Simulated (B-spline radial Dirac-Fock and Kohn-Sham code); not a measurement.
## Compton profile of Bk²³⁺

System: berkelium as Bk²³⁺, 1s2 2s2 2p6 3s2 3p6 3d10 4s2 4p6 4d10 4f14 5s2 5p6 5d6.

The run's input, task.json:

```json
{"items": [{
  "Z": 97,
  "q": 23,
  "cfg": [[1, 0, 2], [2, 0, 2], [2, 1, 6], [3, 0, 2], [3, 1, 6], [3, 2, 10], [4, 0, 2], [4, 1, 6], [4, 2, 10], [4, 3, 14], [5, 0, 2], [5, 1, 6], [5, 2, 6]],
  "A": 247,
  "rrms": 5.8153,
  "do": ["scatter"],
  "s": [0.0, 0.04, 0.05, 0.07, 0.08, 0.1, 0.12, 0.15, 0.19, 0.23, 0.28, 0.35, 0.42, 0.52, 0.64, 0.79, 0.97, 1.19, 1.46, 1.79, 2.2, 2.71, 3.33],
  "pz": [0, 0.1, 0.14, 0.2, 0.29, 0.41, 0.59, 0.84, 1.2, 1.7, 2.5, 3.5, 5.0, 7.1, 10.0, 15.0, 21.0, 30.0, 42.0, 60.0, 86.0],
  "hv_scatter": [1000, 2000, 5000, 8047.8, 10000, 17479.3, 100000, 200000]
}]}
```

Command: `python xray_run.py task.json out`

These are calculated numbers from a radial B-spline solver; the model is the impulse approximation on configuration-average Dirac-Fock orbitals. pz is in atomic units of momentum; subshell profiles are per electron, for a selection of subshells; open shells are spread over both j values by their weights.

```tsv
pz	J total	J 2p3/2	J 4d3/2	J 5p3/2	J 5d5/2
0	4.355	0.0143	0.0537	0.141	0.114
0.41	4.338	0.0143	0.0537	0.141	0.114
0.59	4.319	0.0143	0.0537	0.140	0.114
0.84	4.280	0.0143	0.0537	0.139	0.114
1.2	4.198	0.0143	0.0537	0.136	0.113
1.7	4.026	0.0143	0.0536	0.124	0.112
2.5	3.624	0.0143	0.0535	0.0908	0.100
3.5	3.024	0.0143	0.0526	0.0446	0.0693
5	2.327	0.0143	0.0483	0.0151	0.0233
7.1	1.766	0.0142	0.0353	0.0126	0.00732
10	1.153	0.0140	0.0154	0.00410	0.00574
15	0.5797	0.0132	0.00284	0.00148	0.000955
21	0.3033	0.0114	0.00220	0.000668	0.000542
30	0.1371	0.00778	0.00121	0.000113	0.000304
42	0.05884	0.00388	0.000300	9.39e-05	7.02e-05
60	0.02227	0.00118	3.75e-05	3.66e-05	7.62e-06
86	0.008292	0.000227	3.12e-06	6.87e-06	< 1e-6
```

J(0) = 4.355. The 5p3/2 subshell gives the largest part, 13 %.

Mean momentum ⟨p⟩ by subshell (a.u.): 1s1/2 124, 2s1/2 43.9, 2p1/2 56.7, 2p3/2 44.0, 3s1/2 21.6, 3p1/2 25.6, 3p3/2 21.8, 3d3/2 26.2, 3d5/2 25.1, 4s1/2 11.6, 4p1/2 13.1, 4p3/2 11.6, 4d3/2 13.0, 4d5/2 12.6, 4f5/2 13.9, 4f7/2 13.7, 5s1/2 6.27, 5p1/2 6.81, 5p3/2 6.20, 5d3/2 6.63, 5d5/2 6.46.
